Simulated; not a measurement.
Frontier orbitals of C2H5BO2, SMILES `BC(=O)CO`.

```xyz
10

B    -0.9052    0.5550   -0.5921
C     0.1051   -0.6666   -0.8324
O     0.3219   -1.5357   -1.6279
C     0.8769   -0.3998    0.4736
O     0.1050    0.8073    0.7903
H    -0.8132    1.5367   -1.2725
H    -1.9976    0.2805   -0.1678
H     0.7479   -1.1673    1.2386
H     1.9281   -0.1306    0.3674
H    -0.3689    0.7204    1.6228
```

The species carries charge 0 and has multiplicity 1. All single points use the PBE0-D4/def2-TZVP geometry. It is one conformer, not always the lowest. Basis def2-TZVPP.

```
functional  HOMO (eV)  LUMO (eV)  gap (eV)
       PBE      -5.14      -1.84      3.30
    B97M-V      -5.57      -1.60      3.97
      PBE0      -6.62      -0.80      5.82
   r2SCANh      -5.96      -1.18      4.78
   ωB97M-V      -8.98       1.02     10.00
```

Against PBE, PBE0 changes HOMO and LUMO by −1.49 and +1.05 eV, ωB97M-V by −3.84 and +2.86 eV. A gap of 3.29 eV thus becomes 10.00 eV for the same molecule, so an orbital gap means little without its functional. A positive LUMO is unbound and depends on the basis.

Wall-clock times of runs on this molecule (10 atoms): PBE0-D4/def2-TZVPP single point, 3.9 s; B97M-V/def2-TZVPP single point, 15 s; wB97M-V/def2-TZVPP single point, 17 s; PBE0-D4/def2-TZVP relaxation, 45 s; PBE0-D4/def2-TZVP vibrational analysis, 3.2 min. They ran on 2 threads of Arm Neoverse V1. The hosts were shared with other jobs. The program was a development build.
